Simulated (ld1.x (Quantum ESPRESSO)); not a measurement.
**LDA (PZ) TM dataset for Pr (Z = 59), fully relativistic all-electron reference.**

ld1.x (Quantum ESPRESSO) 7.5 input, shortened:

```
&input
   title='Pr', zed=59., rel=2, dft='PZ', iswitch=3,
   config='[Xe] 4f3 5d0 6s1.5 6p0', rel_dist='average'
 /
 &inputp
   pseudotype=2, tm=.true., lloc=0,
   nlcc=.false.
 /
4
5P  2  1   6.00   0.00  2.85  2.85  0.0
5D  3  2   0.00   0.00  3.10  3.10  0.0
4F  4  3   3.00   0.00  1.10  1.10  0.0
6S  1  0   1.50   0.00  2.85  2.85  0.0
 &test
   configts(1)='4f3 5p6 5d0 6s1.5 6p0'
 /
```

Open shells are filled in proportion to 2j + 1 (rel_dist='average').

All-electron outer shells of the reference configuration (LDA (PZ), scalar-relativistic, ld1.x):

```json
{"shell": "4d", "level (eV)": "-113.19", "outermost node (bohr)": "0.30", "outermost maximum (bohr)": "0.64"}
{"shell": "5s", "level (eV)": "-41.96", "outermost node (bohr)": "0.74", "outermost maximum (bohr)": "1.35"}
{"shell": "5p", "level (eV)": "-24.36", "outermost node (bohr)": "0.79", "outermost maximum (bohr)": "1.53"}
{"shell": "6s", "level (eV)": "-5.89", "outermost node (bohr)": "1.81", "outermost maximum (bohr)": "3.66"}
{"shell": "5d", "level (eV)": "-4.74", "outermost node (bohr)": "0.91", "outermost maximum (bohr)": "2.28"}
{"shell": "4f", "level (eV)": "-4.22", "outermost node (bohr)": "–", "outermost maximum (bohr)": "0.69"}
{"shell": "6p", "level (eV)": "-3.24", "outermost node (bohr)": "2.16", "outermost maximum (bohr)": "4.76"}
```

(1) Does the generator finish with these settings?

Results:

(1) No. ld1.x (Quantum ESPRESSO) 7.5 stopped with "run_pseudo: Errors in PS-KS equation": the pseudo-atom solver did not find the valence states with the expected number of nodes, which is the usual sign of a ghost state.

The calculation behind this lasted 1.4 s of wall time on one thread (processor not recorded).
